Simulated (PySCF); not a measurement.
Cartesian coordinates in Å; atom numbers follow the order of the lines, from 1:
```xyz
10

Cu    0.320   -0.736    0.185
P     0.329   -0.772    2.380
H     0.980    0.265    3.100
H     0.919   -1.872    3.055
H    -0.901   -0.748    3.090
S     0.337   -0.764   -1.966
C    -0.355    0.878   -2.375
H    -1.382    1.005   -2.001
H    -0.387    0.965   -3.472
H     0.265    1.702   -1.992
```

- structure optimised with PBE0-D3(BJ)/def2-SVP
- NMR shieldings at B3LYP/pcSseg-1 (pcSseg-2 on Cu)/GIAO
- code: PySCF 2.14.0 with density-fitted response routines
- no relativistic terms, rapidly exchanging positions averaged, gas phase, a single conformation

Chemical shifts δ = σref − σ; ¹³C (179.24 ppm), ¹H (31.38 ppm) against TMS; ³¹P (297.42 ppm) vs H3PO4; ³³S (485.41 ppm) against CS2, all at this level.

```
    atoms  nucleus  count  δ (ppm)
H8/H9/H10       ¹H      3     1.99
       P2      ³¹P      1        ?
 H3/H4/H5       ¹H      3     3.40
       C7      ¹³C      1     13.1
       S6      ³³S      1        ?
```

Question: Estimate the values marked ?.

Answer: 
- P2: -228.7 ppm, phosphorus bonded to Cu, 3 H
- S6: -127 ppm, sulfur bonded to C, Cu

Shifts are as computed, not scaled to solution data. Of 1309 compounds with measured shifts, 239 miss one by over three times the rms of a fit or turn the order of signals round; such compounds aren't used in these exercises. Experimental scales use liquid or dissolved standards, which lie at an offset from isolated H3PO4.

The B3LYP/pcSseg-1 Cu:pcSseg-2 NMR shielding run behind this (10 atoms in its input) took 18 s on one thread of Arm Neoverse V1, with a peak memory of 0.98 GiB. The host was shared with other jobs.
